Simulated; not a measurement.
C5H7O, doublet, geometry from GFN2-xTB; PBE/3-21G.

A correct input:

The program was given this input:
Input:
```yaml
crystal:
  periodic: [false, false, false]
  atoms:
    - {symbol: O, position_ang: [-1.82573338, -0.64971205, 0.89879988]}
    - {symbol: C, position_ang: [-0.77375909, -0.31313800, 0.37082882]}
    - {symbol: C, position_ang: [0.47307306, -0.99544363, 0.42351030]}
    - {symbol: C, position_ang: [1.51669687, -0.29946568, -0.34396356]}
    - {symbol: C, position_ang: [0.93352357, 1.09690470, -0.61562325]}
    - {symbol: C, position_ang: [-0.58130129, 0.92105097, -0.50503971]}
    - {symbol: H, position_ang: [0.62167536, -1.93475276, 0.92596102]}
    - {symbol: H, position_ang: [2.47468566, -0.27317861, 0.18213016]}
    - {symbol: H, position_ang: [1.70193143, -0.83356765, -1.28581745]}
    - {symbol: H, position_ang: [1.28222283, 1.78856572, 0.15238514]}
    - {symbol: H, position_ang: [1.23813668, 1.48806895, -1.58492652]}
    - {symbol: H, position_ang: [-1.03318178, 0.71800635, -1.47861491]}
    - {symbol: H, position_ang: [-1.08900190, 1.78510426, -0.07979190]}
basis:
  gaussian:
    orbitals: 3-21G.json
hamiltonian:
  xc: pbe
magnetization: {spin_polarized: true, initial_magnetization: 1}
```
The basis file holds 3-21G in the JSON format of the Basis Set Exchange.

It converges to -268.09896 Eh.

Edit:
Input:
```diff
 hamiltonian:
-  xc: pbe
+  xc: peb
 magnetization: {spin_polarized: true, initial_magnetization: 1}
```

**Question.** Predict the outcome of the edited job.

**Answer.** The functional is misspelt as peb. The program stops before any SCF cycle: `Error: YAML parse error: error: line 21 column 7: hamiltonian.xc: unknown variant 'peb', expected one of 'lda', 'lda-pw', 'pw92', 'pbe', 'pbesol', 'rpbe', 'revpbe', 'blyp', 'pbe0', 'revpbe0', 'b3lyp', 'b3lyp5', 'hse06', 'wpbeh', 'hiss', 'lc_wpbe', 'cam_b3lyp',`.

Edit:
Input:
```diff
-    - {symbol: H, position_ang: [-1.08900190, 1.78510426, -0.07979190]}
+    - {symbol: H, position_ang: [-0.73361147, 1.18026696, -0.37746537]}
 basis:
```

**Question.** Predict the outcome of the edited job.

**Answer.** Two atoms were placed far too close. The run ends without an error, but with the wrong result: -265.16411 Eh against -268.09896 Eh for the correct input (2.93 Eh).

Edit:
```diff
 magnetization: {spin_polarized: true, initial_magnetization: 1}
+accuracy: tight
```

**Question.** What happens when this is run?

**Answer.** accuracy has a value that isn't offered. The program stops before any SCF cycle: `Error: YAML parse error: error: line 23 column 1: unknown variant 'tight', expected one of low, medium, high`.

Edit:
```diff
   xc: pbe
-magnetization: {spin_polarized: true, initial_magnetization: 1}
```

**Question.** What happens when this is run?

**Answer.** The magnetization block was left out for an open shell. The run ends without an error, but with the result of another method (restricted open-shell): -268.09782 Eh against -268.09896 Eh for the correct input (0.72 kcal/mol). Signs: <S^2> 0.75 in place of 0.76.
